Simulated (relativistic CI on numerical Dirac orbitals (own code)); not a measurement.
Electric-dipole lines of Ac⁴⁴⁺

Method of calculation: Dirac-Coulomb-Breit CI, KLI orbitals optimised for each configuration, model QED, unscaled Slater integrals (own radial code, finite nucleus).

Configuration list (outside the closed core [Ar] 3d10): 4s²4p⁶4d⁹, 4s²4p⁶4d⁸4f, 4s²4p⁵4d¹⁰, 4s²4p⁵4d⁹4f, 4s4p⁶4d¹⁰, 4s4p⁶4d⁹4f, 4s²4p⁶4d⁸5s, 4s²4p⁶4d⁷4f5s, 4s²4p⁶4d⁸5p, 4s²4p⁶4d⁸5d, 4s²4p⁵4d⁹5s. Double excitations out of closed p, d and f shells are left out; levels of such configurations are missing from the list, as are those of other unlisted configurations, and high levels can miss mixing partners.

```csv
λ vac (nm),Lower,Upper,A (s⁻¹),E lower (eV),E upper (eV)
2.5471,4s²4p⁶4d⁹ ²D3/2 [2],4s²4p⁵4d¹⁰ ²P°1/2 [85],1.19e+13,45.970,532.743
2.5665,4s²4p⁶4d⁸4f ⁴I°11/2 [33],4s²4p⁵4d⁹4f ²G9/2 [185],2.77e+12,314.025,797.115
2.5832,4s²4p⁶4d⁸4f ²K°15/2 [52],4s²4p⁵4d⁹4f ²I13/2 [196],5.45e+12,329.291,809.247
2.5861,4s²4p⁶4d⁸4f ²K°13/2 [37],4s²4p⁵4d⁹4f ²I11/2 [184],5.44e+12,317.059,796.487
2.5873,4s²4p⁶4d⁸4f ⁴F°9/2 [42],4s²4p⁵4d⁹4f ⁴G11/2 [189],2.55e+12,323.600,802.808
2.8805,4s²4p⁵4d¹⁰ ²P°3/2 [10],4s4p⁶4d¹⁰ ²S1/2 [163],6.13e+12,274.418,704.842
3.1212,4s²4p⁶4d⁸4f ⁴P°3/2 [4],4s²4p⁵4d⁹4f ²D5/2 [159],1.21e+12,264.646,661.879
3.1999,4s²4p⁵4d¹⁰ ²P°3/2 [10],4s²4p⁵4d⁹4f ²D5/2 [159],4.54e+12,274.418,661.879
3.2035,4s²4p⁵4d¹⁰ ²P°3/2 [10],4s²4p⁵4d⁹4f ²P3/2 [158],4.01e+12,274.418,661.443
3.3695,4s²4p⁶4d⁹ ²D5/2 [1],4s²4p⁶4d⁸4f ²P°3/2 [74],8.67e+12,0.000,367.958
3.3837,4s²4p⁶4d⁹ ²D5/2 [1],4s²4p⁶4d⁸4f ²F°7/2 [73],7.80e+12,0.000,366.416
3.3939,4s²4p⁶4d⁹ ²D5/2 [1],4s²4p⁶4d⁸4f ²D°5/2 [72],7.64e+12,0.000,365.316
3.3942,4s²4p⁶4d⁹ ²D3/2 [2],4s²4p⁶4d⁸4f ²F°5/2 [84],7.85e+12,45.970,411.248
3.4410,4s²4p⁶4d⁹ ²D3/2 [2],4s²4p⁶4d⁸4f ²D°3/2 [83],7.17e+12,45.970,406.281
3.7513,4s²4p⁶4d⁹ ²D3/2 [2],4s²4p⁶4d⁸4f ²P°1/2 [77],2.15e+12,45.970,376.479
4.0624,4s²4p⁶4d⁸4f ⁴P°3/2 [4],4s²4p⁵4d⁹4f ⁴P1/2 [104],1.83e+12,264.646,569.843
4.0801,4s²4p⁶4d⁸4f ²H°11/2 [20],4s²4p⁵4d⁹4f ²G9/2 [122],1.13e+12,285.720,589.595
4.0891,4s²4p⁶4d⁸4f ⁴F°5/2 [3],4s²4p⁵4d⁹4f ⁴D3/2 [100],9.39e+11,264.046,567.256
4.0919,4s²4p⁶4d⁸4f ⁴I°15/2 [15],4s²4p⁵4d⁹4f ⁴H13/2 [117],2.15e+12,279.640,582.638
4.0996,4s²4p⁶4d⁸4f ²I°13/2 [6],4s²4p⁵4d⁹4f ²H11/2 [107],2.10e+12,269.669,572.097
4.1086,4s²4p⁶4d⁸4f ⁴H°13/2 [18],4s²4p⁵4d⁹4f ⁴G11/2 [118],1.61e+12,282.462,584.229
4.1118,4s²4p⁶4d⁸4f ²H°9/2 [13],4s²4p⁵4d⁹4f ²G7/2 [116],1.17e+12,278.506,580.036
4.1193,4s²4p⁶4d⁸4f ⁴G°11/2 [23],4s²4p⁵4d⁹4f ²G9/2 [126],1.19e+12,293.480,594.464
4.1230,4s²4p⁶4d⁸4f ⁴F°7/2 [5],4s²4p⁵4d⁹4f ⁴F5/2 [98],9.85e+11,266.271,566.983
4.1240,4s²4p⁶4d⁸4f ⁴H°11/2 [9],4s²4p⁵4d⁹4f ²G9/2 [109],1.27e+12,272.485,573.127
4.1265,4s²4p⁶4d⁸4f ⁴G°9/2 [8],4s²4p⁵4d⁹4f ²F7/2 [105],7.62e+11,270.574,571.033
4.1448,4s²4p⁶4d⁸4f ⁴H°11/2 [9],4s²4p⁵4d⁹4f ²G9/2 [106],4.50e+11,272.485,571.617
4.1487,4s²4p⁶4d⁹ ²D5/2 [1],4s²4p⁶4d⁸4f ⁴F°5/2 [28],3.21e+11,0.000,298.852
4.1578,4s²4p⁶4d⁸4f ⁴G°9/2 [8],4s²4p⁵4d⁹4f ⁴D7/2 [101],8.34e+11,270.574,568.773
4.1639,4s²4p⁶4d⁹ ²D5/2 [1],4s²4p⁶4d⁸4f ⁴G°7/2 [27],2.91e+11,0.000,297.758
4.1931,4s²4p⁶4d⁸4f ⁴I°13/2 [45],4s²4p⁵4d⁹4f ⁴H11/2 [143],1.24e+12,325.831,621.520
4.2007,4s²4p⁶4d⁸4f ⁴I°11/2 [33],4s²4p⁵4d⁹4f ⁴H9/2 [133],1.12e+12,314.025,609.180
4.2223,4s²4p⁶4d⁸4f ²F°7/2 [29],4s²4p⁵4d⁹4f ²F7/2 [128],1.09e+12,302.462,596.102
4.2258,4s²4p⁶4d⁸4f ²K°13/2 [37],4s²4p⁵4d⁹4f ²I11/2 [134],1.27e+12,317.059,610.459
4.2284,4s²4p⁶4d⁸4f ²K°15/2 [52],4s²4p⁵4d⁹4f ²I13/2 [146],1.24e+12,329.291,622.509
4.2444,4s²4p⁶4d⁸4f ⁴F°5/2 [3],4s²4p⁵4d⁹4f ²D3/2 [91],5.84e+11,264.046,556.155
4.2643,4s²4p⁶4d⁸4f ⁴G°11/2 [23],4s²4p⁵4d⁹4f ⁴G11/2 [118],6.10e+11,293.480,584.229
4.3217,4s²4p⁶4d⁸4f ⁴H°13/2 [18],4s²4p⁵4d⁹4f ⁴H13/2 [102],4.16e+11,282.462,569.351
4.3407,4s²4p⁶4d⁸4f ⁴F°7/2 [5],4s²4p⁵4d⁹4f ⁴F7/2 [89],4.03e+11,266.271,551.902
4.3476,4s²4p⁶4d⁸4f ⁴G°9/2 [8],4s²4p⁵4d⁹4f ⁴G9/2 [90],5.33e+11,270.574,555.749
4.3558,4s²4p⁶4d⁸4f ⁴H°11/2 [9],4s²4p⁵4d⁹4f ⁴H11/2 [92],4.72e+11,272.485,557.127
4.3728,4s²4p⁶4d⁸4f ²H°9/2 [13],4s²4p⁵4d⁹4f ²H9/2 [97],7.67e+11,278.506,562.044
4.4068,4s²4p⁶4d⁸4f ²H°11/2 [20],4s²4p⁵4d⁹4f ⁴G11/2 [99],5.65e+11,285.720,567.068
4.4210,4s²4p⁶4d⁸4f ²I°13/2 [6],4s²4p⁵4d⁹4f ²I13/2 [88],4.98e+11,269.669,550.114
4.4631,4s²4p⁶4d⁸4f ⁴I°15/2 [15],4s²4p⁵4d⁹4f ⁴I15/2 [93],4.82e+11,279.640,557.441
```

Terms are leading LS components. Brackets give the number of a level in order of energy, since labels repeat. The list gives strong lines, with weight on those to low levels, without lines whose two gauges differ by over a factor of 2.5, among the lowest 200 of 793 levels, so that lines to higher ones, which can be the strongest, are missing. Levels whose partners in the same complex of configurations lie outside the list can be far off, and so can their lines. Rates are taken at the computed energies, electric ones in the length gauge.

At this charge energies of transitions that change n are usually good to better than 1 %, and those within a shell (Δn = 0) to a few per cent.

LS names give the leading component of a level, which can be under half, so a name can repeat, a term be missing and a line seem to break the LS rules.

Run time: the calculation behind this took 0.67 s of wall time on one thread of Arm Neoverse V2. The host was shared with other jobs, which can slow a run.
